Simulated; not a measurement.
# Energy profile

The step: CH₅FOSi ([CH3][O][SiH2][F]) → CH₄OSi ([CH2]1[O][SiH2]1) + HF; bonds formed: Si1–C4, F2–H5; bonds broken: Si1–F2, C4–H5 (atoms numbered as in the saddle structure below).

```xyz
9
angstrom
Si -0.8037 -0.3675 0.2985
F -0.4639 1.6029 0.8472
O 0.1281 -1.4000 -0.5872
C 0.9026 -0.1469 -0.5431
H 0.2909 1.0847 0.2455
H -0.9047 -0.7674 1.7108
H -2.0428 0.0142 -0.3972
H 1.8553 -0.2892 -0.0328
H 1.0381 0.2691 -1.5416
```

Electronic energies by CCSD(T) at an estimated basis limit (MP2 extrapolated from triple and quadruple zeta, plus CCSD(T) − MP2 in triple zeta), on PBE0-D4/def2-TZVP structures; CH5FOSi, closed shell; no counterpoise correction. Computed with an electronic-structure code (basis: def2-TZVPP and def2-QZVPP); correlated methods freeze the cores. Extrapolation: Hartree–Fock as exp(−7.88 √X), correlation as X^−2.97.

Problem. Give the profile in eV, counted from the start structure. (Judge from chemistry; the value comes from the calculation.)

Solution. By the calculation:
```csv
point,eV
start structure,0.000
saddle,3.903
end structure,3.365
"separated: CH4OSi (linked as [CH2]1[O][SiH2]1; Si1, O3, C4, H6, H7, H8, H9; singlet) + HF (F2, H5; singlet)",3.489
```

T1 diagnostic: at most 0.015.

For scale, one of the runs: CCSD(T)/def2-TZVPP, 205 basis functions, launched by `dft run in.yaml --threads 4 --pin off --events-out ev --progress --plain --max-ram 9574MiB`. Time: 44 s of wall clock on 4 CPU threads of an Arm Neoverse V1; the host was shared. Peak host memory: 2.7 GiB.
